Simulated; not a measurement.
Values are calculated unless marked as measured or tabulated.
Ionisation ladder of hassium, from Hs to Hs16+. Each ion is in the ground configuration listed by NIST, and IE = E(next ion) - E(this ion). Code: a radial shooting solver on a logarithmic mesh with Libxc functionals. Model: Dirac Kohn-Sham, PBE, spin-unpolarised, spherical densities, finite nucleus; open shells fill j = l - 1/2 first; Fermi nuclear charge, rms radius 5.97 fm (estimated from 0.836 A^(1/3) + 0.57 fm).

| species | configuration | E (hartree) | IE, Delta-SCF (eV) | -e(HOMO) (eV) | HOMO | IE, NIST (eV) | kind | error (eV) |
|---|---|---|---|---|---|---|---|---|
| Hs | [Rn] 5f14 6d6 7s2 | -42861.3456 | 8.399 | 4.160 | 6d5/2 | 7.6 | semi-emp. | +0.799 |
| Hs+ | [Rn] 5f14 6d5 7s2 | -42861.0370 | 19.419 | 12.883 | 6d5/2 | 18.2 | semi-emp. | +1.219 |
| Hs2+ | [Rn] 5f14 6d5 7s1 | -42860.3234 | 26.973 | 21.673 | 6d5/2 | 29.3 | semi-emp. | -2.327 |
| Hs3+ | [Rn] 5f14 6d4 7s1 | -42859.3321 | 37.507 | 32.992 | 7s1/2 | 37.7 | semi-emp. | -0.193 |
| Hs4+ | [Rn] 5f14 6d4 | -42857.9538 | 51.410 | 45.133 | 6d3/2 | 51.2 | semi-emp. | +0.210 |
| Hs5+ | [Rn] 5f14 6d3 | -42856.0645 | 64.408 | 57.802 | 6d3/2 | 64.0 | semi-emp. | +0.408 |
| Hs6+ | [Rn] 5f14 6d2 | -42853.6975 | 78.012 | 71.115 | 6d3/2 | 78.1 | semi-emp. | -0.088 |
| Hs7+ | [Rn] 5f14 6d1 | -42850.8306 | 92.154 | 84.998 | 6d3/2 | 91.7 | semi-emp. | +0.454 |
| Hs8+ | [Rn] 5f14 | -42847.4441 | 156.94 | 140.55 | 6p3/2 | 160 | theory | -3.0 |
| Hs9+ | [Rn] 5f13 | -42841.6765 | 181.46 | 159.99 | 6p3/2 | 174 | theory | +7.6 |
| Hs10+ | [Rn] 5f12 | -42835.0080 | 206.79 | 180.02 | 6p3/2 | 206 | theory | +0.7 |
| Hs11+ | [Rn] 5f11 | -42827.4086 | 232.89 | 200.61 | 6p3/2 | 227 | theory | +5.9 |
| Hs12+ | [Rn] 5f10 | -42818.8500 | 259.73 | 221.75 | 6p3/2 | 258 | theory | +1.7 |
| Hs13+ | [Rn] 5f9 | -42809.3052 | 287.27 | 243.41 | 6p3/2 | 285 | theory | +2.3 |
| Hs14+ | [Rn] 5f8 | -42798.7484 | 315.49 | 265.57 | 6p3/2 | 314 | theory | +1.5 |
| Hs15+ | [Rn] 5f7 | -42787.1545 | 344.36 | 288.22 | 6p3/2 | 351 | theory | -6.6 |
| Hs16+ | [Rn] 5f6 | -42774.4995 | 379.97 | 311.35 | 6p3/2 | 371 | theory | +9.0 |

Reference values: NIST Atomic Spectra Database (exp. = measured, semi-emp. = semi-empirical, theory = theoretical value adopted there). The ionisation energy per charge of the ion left behind rises most, in proportion, at Hs8+ ([Rn] 5f14), from 11.519 to 17.438 eV. Against the entries that are not theoretical the mean signed error is +1.3 % and the largest +10.5 %. Spin polarisation and multiplet splitting are left out, so open shells lie too high by an amount that depends on their filling.

Beside tabulated values, note that spin-unpolarised runs miss the spin-polarisation part of the exchange energy of open shells.

Run times: 18 timed runs behind this needed 0.18 to 0.37 s of wall time each (median 0.21 s), on one thread (processor not recorded).
